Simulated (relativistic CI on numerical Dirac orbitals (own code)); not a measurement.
# What each ingredient does to the levels of Ac⁸⁰⁺

Base calculation: Dirac-Coulomb-Breit CI, KLI orbitals optimised for each configuration, a model potential for QED, unscaled Slater integrals.

Configuration list (outside the closed core 1s2): 2s²2p⁵, 2s2p⁶, 2s²2p⁴3s, 2s²2p⁴3p, 2p⁶3s, 2s²2p⁴3d, 2p⁶3p, 2p⁶3d, 2s2p⁵3s, 2s2p⁵3p, 2s2p⁵3d, 2s²2p⁴4s, 2s²2p⁴4p, 2s²2p⁴4d, 2s²2p⁴4f, 2s²2p³3s². Levels of other configurations are missing.

Variants: (1) Breit term removed. Shifts of the energy above 2s²2p⁵ ²P°3/2, in eV, for the lowest level and the first level of each name with at least 55 % of one term (blank where a level changes its place among those of its configuration and J or its character, or is not in the variant):

```
          Level     Base   Δ(1)
  2s²2p⁵ ²P°3/2      0.0    0.0
  2s²2p⁵ ²P°1/2   3327.8  +35.6
    2s2p⁶ ²S1/2   3976.6   +0.9
 2s²2p⁴3s ⁴P5/2  12239.8  +31.7
 2s²2p⁴3s ²P3/2  12254.2  +30.7
 2s²2p⁴3s ²S1/2  12326.5  +15.3
2s²2p⁴3p ²P°1/2  12507.4   +6.0
2s²2p⁴3p ⁴D°7/2  13371.0  +34.3
 2s²2p⁴3d ²D3/2  13640.7  +18.4
 2s²2p⁴3d ⁴F9/2  13764.9  +41.8
 2s²2p⁴3d ²P1/2  13783.6  +37.0
 2s²2p⁴3s ⁴P3/2  15587.3  +60.7
 2s²2p⁴3s ²P1/2  15599.8  +61.1
 2s²2p⁴3s ²D5/2  15606.4  +76.0
 2s²2p⁴3s ²D3/2  15615.5  +73.6
 2s2p⁵3s ⁴P°5/2  16144.0  +37.1
 2s2p⁵3s ²P°3/2  16181.5  +34.7
 2s2p⁵3s ²P°1/2  16267.4  +30.1
  2s2p⁵3p ²D3/2  16448.8  +22.1
2s²2p⁴3p ²F°7/2  16733.7  +79.2
 2s²2p⁴3d ⁴D1/2  16895.8  +60.4
 2s²2p⁴3d ⁴F5/2  16913.9  +67.9
```

At this charge energies of transitions that change n are usually good to better than 1 %, and those within a shell (Δn = 0) to a few per cent.

Ionisation energy from the two ground configurations alone: base 23881.4 eV; Breit term removed 23924.8 eV. The NIST ASD value (theoretical) is 23890 eV.

LS names give the leading component of a level, which can be under half, so a name can repeat, a term be missing and a line seem to break the LS rules.

Of two timed runs behind this, the shorter took 0.2 s of wall time and the longer 0.39 s, on one thread (processor not recorded).
